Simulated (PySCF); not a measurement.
Ga(H)(OH)2(SH2) (GaH₅O₂S), SMILES S.[OH][GaH][OH] (of its parts, which are bonded in the computed structure), neutral, multiplicity 1. Coordinates come from a PBE-D3(BJ)/def2-SVP optimisation. The structure was generated by enumeration; whether it is a known compound was not checked. Other conformers were not sampled.

Calculation: PBE-D3(BJ)/def2-SVP in PySCF.

Harmonic wavenumbers (cm⁻¹): 80, 100, 178, 192, 274, 294, 405, 431, 520, 548, 596, 651, 703, 789, 815, 1184, 1960, 2045, 2618, 3717, 3743. Rotational constants (GHz): 4.752, 2.262, 1.921; symmetry number 1.

Q: Work out the zero-point energy and the ideal-gas rigid-rotor harmonic-oscillator thermochemistry at 298.15 K and 1 atm.

A: ZPE = ½ Σ hcν = ½ × 21845 cm⁻¹ = 130.66 kJ/mol. H − E(el) = 154.03 kJ/mol. Entropy in J/(mol K): translation 170.27, rotation 113.58, vibration 81.39, total 365.23. G − E(el) = 45.14 kJ/mol. Cp = 119.33 J/(mol K). Modes under 150 cm⁻¹ make the vibrational entropy uncertain.
